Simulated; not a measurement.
Bi2+, configuration [Hg] 6p1.

Method: scalar-relativistic Kohn-Sham, LDA (Slater exchange, Perdew-Wang correlation), spin-unpolarised, spherical densities, finite nucleus; Fermi nuclear charge, rms radius 5.5211 fm; computed with a radial shooting solver on a logarithmic mesh with Libxc functionals.

Energy parts (hartree):
| part | energy |
|---|---|
| total | -21511.9640 |
| kinetic | 24374.5405 |
| electron-nucleus | -53712.1305 |
| Hartree | 8208.1936 |
| exchange-correlation | -382.5676 |

Orbitals (lengths in bohr, moments of r in powers of bohr):
| orbital | occ. | eigenvalue (hartree) | <r^2> | <1/r> |
|---|---|---|---|---|
| 1s | 2 | -3328.185 | 0.0003468 | 103.1 |
| 2s | 2 | -598.6303 | 0.005251 | 24.24 |
| 2p | 6 | -512.6237 | 0.004488 | 21.22 |
| 3s | 2 | -144.9883 | 0.03375 | 8.980 |
| 3p | 6 | -120.4035 | 0.03505 | 8.106 |
| 3d | 10 | -95.60395 | 0.02903 | 7.602 |
| 4s | 2 | -33.74927 | 0.1607 | 3.877 |
| 4p | 6 | -25.68738 | 0.1844 | 3.479 |
| 4d | 10 | -16.45085 | 0.2061 | 3.131 |
| 4f | 14 | -6.27274 | 0.2322 | 2.745 |
| 5s | 2 | -6.45189 | 0.7720 | 1.649 |
| 5p | 6 | -4.17586 | 1.011 | 1.413 |
| 5d | 10 | -1.64378 | 1.738 | 1.069 |
| 6s | 2 | -1.14297 | 4.777 | 0.6203 |
| 6p | 1 | -0.71831 | 7.617 | 0.4839 |

The highest occupied level is 6p at -19.546 eV. Summed over all electrons, <r^2> = 49.51 bohr^2, which gives a Langevin (diamagnetic) susceptibility term of -39.2 x 10^-6 cm^3/mol. The electron density at the nucleus is 3.2e+06 e/bohr^3 (large components only).

The run behind this needed 0.14 s of wall time on one thread (processor not recorded).
